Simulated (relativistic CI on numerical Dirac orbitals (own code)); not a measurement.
**Np³⁸⁺: computed level list**

Calculated at this level of theory: Dirac-Coulomb-Breit CI, orbitals from a KLI potential per configuration, a model potential for QED, unscaled Slater integrals (own radial code, finite nucleus).

Configuration list (outside the closed core [Ar] 3d10): 4s2.4p6.4d10.4f9, 4s2.4p6.4d9.4f10, 4s2.4p6.4d10.4f7.5s2, 4s2.4p5.4d10.4f10, 4s.4p6.4d10.4f10, 4p6.4d10.4f11, 4p6.4d10.4f10.5s. Levels of other configurations are missing.

The lowest level is 4s2.4p6.4d10.4f9 6H°_15/2, with 43 % of that term; Hund's rules for 4s2.4p6.4d10.4f9 give 6H° with J = 15/2, in agreement.

| No. | Configuration | Term | J | E (cm⁻¹) | % | Next component (%) | jj configuration (%) |
| --- | --- | --- | --- | --- | --- | --- | --- |
| 1 | 4s2.4p6.4d10.4f9 | 6H° | 15/2 | 0.0 | 43 | 36 4I° | 4f7/2^3 (87) |
| 2 | 4s2.4p6.4d10.4f9 | 4F° | 9/2 | 31521.3 | 40 | 18 2G° | 4f7/2^3 (90) |
| 3 | 4s2.4p6.4d10.4f9 | 4G° | 11/2 | 40374.4 | 41 | 21 6F° | 4f7/2^3 (83) |
| 4 | 4s2.4p6.4d10.4f9 | 4D° | 3/2 | 58978.0 | 28 | 27 2P° | 4f7/2^3 (93) |
| 5 | 4s2.4p6.4d10.4f9 | 6H° | 13/2 | 86062.2 | 66 | 24 4I° | 4f5/2^5 4f7/2^4 (88) |
| 6 | 4s2.4p6.4d10.4f9 | 2D° | 5/2 | 92061.7 | 26 | 21 2F° | 4f7/2^3 (79) |
| 7 | 4s2.4p6.4d10.4f9 | 2F° | 7/2 | 98610.3 | 26 | 18 4D° | 4f7/2^3 (60) |
| 8 | 4s2.4p6.4d10.4f9 | 6H° | 15/2 | 103254.8 | 35 | 21 2K° | 4f5/2^5 4f7/2^4 (82) |
| 9 | 4s2.4p6.4d10.4f9 | 6F° | 11/2 | 106960.2 | 43 | 23 4G° | 4f5/2^5 4f7/2^4 (85) |
| 10 | 4s2.4p6.4d10.4f9 | 4F° | 7/2 | 114317.8 | 31 | 24 4G° | 4f5/2^5 4f7/2^4 (91) |
| 11 | 4s2.4p6.4d10.4f9 | 6F° | 9/2 | 114968.6 | 28 | 25 4G° | 4f5/2^5 4f7/2^4 (86) |
| 12 | 4s2.4p6.4d10.4f9 | 4K° | 17/2 | 129296.9 | 47 | 24 4L° | 4f5/2^5 4f7/2^4 (99) |
| 13 | 4s2.4p6.4d10.4f9 | 4D° | 1/2 | 131828.0 | 50 | 30 6F° | 4f5/2^5 4f7/2^4 (93) |
| 14 | 4s2.4p6.4d10.4f9 | 4M° | 21/2 | 133196.2 | 62 | 33 2N° | 4f5/2^5 4f7/2^4 (95) |
| 15 | 4s2.4p6.4d10.4f9 | 6F° | 5/2 | 134551.7 | 37 | 36 4D° | 4f5/2^5 4f7/2^4 (87) |
| 16 | 4s2.4p6.4d10.4f9 | 4L° | 19/2 | 136053.4 | 51 | 23 2M° | 4f5/2^5 4f7/2^4 (97) |
| 17 | 4s2.4p6.4d10.4f9 | 4H° | 13/2 | 152507.0 | 30 | 19 4K° | 4f5/2^5 4f7/2^4 (91) |
| 18 | 4s2.4p6.4d10.4f9 | 6H° | 5/2 | 156420.3 | 23 | 23 4P° | 4f5/2^5 4f7/2^4 (78) |
| 19 | 4s2.4p6.4d10.4f9 | 2I° | 11/2 | 157848.3 | 22 | 20 2H° | 4f5/2^5 4f7/2^4 (80) |
| 20 | 4s2.4p6.4d10.4f9 | 2H° | 9/2 | 159675.7 | 25 | 15 4G° | 4f5/2^5 4f7/2^4 (82) |
| 21 | 4s2.4p6.4d10.4f9 | 4P° | 3/2 | 167049.6 | 33 | 18 6P° | 4f5/2^5 4f7/2^4 (90) |
| 22 | 4s2.4p6.4d10.4f9 | 2K° | 15/2 | 170618.8 | 36 | 20 4I° | 4f5/2^5 4f7/2^4 (93) |
| 23 | 4s2.4p6.4d10.4f9 | 6P° | 7/2 | 172515.9 | 32 | 26 4D° | 4f5/2^5 4f7/2^4 (67) |
| 24 | 4s2.4p6.4d10.4f9 | 2H° | 9/2 | 176444.8 | 35 | 25 2G° | 4f5/2^5 4f7/2^4 (92) |
| 25 | 4s2.4p6.4d10.4f9 | 6H° | 11/2 | 182001.7 | 34 | 20 4I° | 4f5/2^4 4f7/2^5 (47) |
| 26 | 4s2.4p6.4d10.4f9 | 4F° | 3/2 | 183140.8 | 43 | 32 2D° | 4f5/2^5 4f7/2^4 (86) |
| 27 | 4s2.4p6.4d10.4f9 | 4G° | 7/2 | 184147.8 | 34 | 21 2F° | 4f5/2^5 4f7/2^4 (85) |
| 28 | 4s2.4p6.4d10.4f9 | 2F° | 5/2 | 185131.1 | 29 | 27 4F° | 4f5/2^5 4f7/2^4 (91) |
| 29 | 4s2.4p6.4d10.4f9 | 2I° | 13/2 | 197464.7 | 42 | 25 2K° | 4f5/2^5 4f7/2^4 (88) |
| 30 | 4s2.4p6.4d10.4f9 | 4G° | 11/2 | 200638.5 | 33 | 20 6H° | 4f5/2^4 4f7/2^5 (56) |

Energies count from the lowest computed level; ° marks odd parity. Filled j subshells are mostly left out of the jj labels.

The mean weight of the leading LS term, summed over parents, in these 30 levels is 37 %, and that of the leading jj configuration (from the same eigenvectors) 84 %, so the LS labels are nominal.

At this charge energies of transitions that change n are usually good to better than 1 %, and those within a shell (Δn = 0) to a few per cent. Terms inside the open d or f shell come out too wide with unscaled integrals, by 10 to 20 % near the neutral atom and by less at high charge.

LS names give the leading component of a level, which can be under half, so a name can repeat, a term be missing and a line seem to break the LS rules.

The calculation behind this took 2.1 s of wall time on one thread (processor not recorded).
